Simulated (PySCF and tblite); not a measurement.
The numbers below are computed, except where a source is named.
System: C₇H₇FO, numbered as in [CH3:1][c:2]1[cH:3][c:4]([F:5])[cH:6][cH:7][c:8]1[OH:9].

Two runs for the rotation about the C8–O9 bond (torsion C2–C8–O9–H from -180° to 0°, rising) on the same GFN2-xTB geometries. The first, PBE0/pcSseg-1 + D3(BJ), gave a barrier of 3.3 kcal/mol. The second was started with:

```json
{"job": {"kind": "nmr", "xc": "PBE0", "basis": "pcSseg-1", "scf": {"max_cycle": 5}, "pop": false}, "charge": 0, "multiplicity": 1}
```

```
final grid: 138872 points
cycle   1  E = -445.3872523436  dE =  1.641e+00  |g| = 7.088e-01  |ddm| = 3.962e+00
cycle   2  E = -445.3283490675  dE =  5.890e-02  |g| = 9.386e-01  |ddm| = 1.615e+00
cycle   3  E = -445.4774489457  dE = -1.491e-01  |g| = 1.246e-01  |ddm| = 1.018e+00
cycle   4  E = -445.4806541895  dE = -3.205e-03  |g| = 4.201e-02  |ddm| = 1.580e-01
cycle   5  E = -445.4810295302  dE = -3.753e-04  |g| = 1.655e-02  |ddm| = 5.294e-02
SCF not converged, last energy = -445.4810295302
```

(1) What is wrong with the second run, and what did it give?

## Answers

(1) Its fault: too few SCF cycles. The SCF did not converge, so its numbers are no result; the barrier from its energies is 3.3 kcal/mol, off by 0.0.

Time and hardware: of two timed runs behind this (inputs of 16 atoms; 1 unconverged or failed), the shorter lasted 87 s of wall time and the longer 1.9 min, on one thread of Intel Xeon Platinum 8488C. The hosts were shared with other jobs.
